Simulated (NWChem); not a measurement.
```tsv
	SMILES	formula	geometry optimised at
A	[Cl][In]	InCl, singlet	PBE0/def2-SVP
B	C1CCCCC1	C6H12	B3LYP/6-31G* (spherical d)
C	[W]([Cl])([F])(=[NH])=[NH]	WN2H2ClF	PBE0/def2-SVP
D	FC[SiH2]Cl	CH4ClFSi	PBE0/def2-SVP
```

Task: Rank by dipole moment, lowest first, as NWChem gives it at TPSS/def2-SVP; def2 core potentials past Kr. Flexible species stand in one conformer each, which need not be the lowest.

Result: B (0.00 D), D (2.15 D), C (2.63 D), A (3.02 D)
